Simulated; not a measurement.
The numbers below are computed, except where a source is named.
Ionisation ladder of germanium, from Ge22+ to Ge31+. Each ion is in the ground configuration listed by NIST, and IE = E(next ion) - E(this ion), with E = 0 for the bare nucleus. Code: a radial shooting solver on a logarithmic mesh with Libxc functionals. Model: Dirac Kohn-Sham, relativistic LDA (MacDonald-Vosko exchange, VWN5 correlation), spin-unpolarised, spherical densities, finite nucleus; open shells fill j = l - 1/2 first; Fermi nuclear charge, rms radius 4.0742 fm.

| species | configuration | E (hartree) | IE, Delta-SCF (eV) | -e(HOMO) (eV) | HOMO | <r> HOMO (bohr) | IE, NIST (eV) | kind | error (eV) |
|---|---|---|---|---|---|---|---|---|---|
| Ge22+ | [Ne] | -1799.23466 | 2178.3 | 2115.2 | 2p3/2 | 0.181 | 2178.2 | exp. | +0.1 |
| Ge23+ | [He] 2s2 2p5 | -1719.18523 | 2305.9 | 2241.7 | 2p3/2 | 0.178 | 2304 | semi-emp. | +1.9 |
| Ge24+ | [He] 2s2 2p4 | -1634.44366 | 2436.0 | 2370.6 | 2p3/2 | 0.176 | 2439 | semi-emp. | -3.0 |
| Ge25+ | [He] 2s2 2p3 | -1544.92359 | 2568.1 | 2501.7 | 2p3/2 | 0.173 | 2575 | semi-emp. | -6.9 |
| Ge26+ | [He] 2s2 2p2 | -1450.54675 | 2740.9 | 2672.4 | 2p1/2 | 0.168 | 2737 | semi-emp. | +3.8 |
| Ge27+ | [He] 2s2 2p1 | -1349.82014 | 2878.5 | 2809.6 | 2p1/2 | 0.165 | 2882 | semi-emp. | -3.4 |
| Ge28+ | [He] 2s2 | -1244.03684 | 3072.5 | 3015.3 | 2s1/2 | 0.193 | 3074 | semi-emp. | -1.5 |
| Ge29+ | [He] 2s1 | -1131.12618 | 3181.0 | 3128.9 | 2s1/2 | 0.192 | 3194.3 | theory | -13.3 |
| Ge30+ | [He] | -1014.22542 | 13564.9 | 13314.7 | 1s1/2 | 0.0467 | 13557.4 | theory | +7.4 |
| Ge31+ | 1s1 | -515.72577 | 14033.6 | 13811.6 | 1s1/2 | 0.0462 | 14119.4 | theory | -85.8 |

Reference values: NIST Atomic Spectra Database (exp. = measured, semi-emp. = semi-empirical, theory = theoretical value adopted there). The ionisation energy per charge of the ion left behind rises most, in proportion, at Ge30+ ([He]), from 106.03 to 437.58 eV. Against the entries that are not theoretical the mean signed error is 0.0 % and the largest -0.3 %. Spin polarisation and multiplet splitting are left out, so open shells lie too high by an amount that depends on their filling.

Beside tabulated values, note that spin-unpolarised runs miss the spin-polarisation part of the exchange energy of open shells.

Run times: 10 timed runs behind this took 0.02 to 0.03 s of wall time each (median 0.03 s), on one thread (processor not recorded).
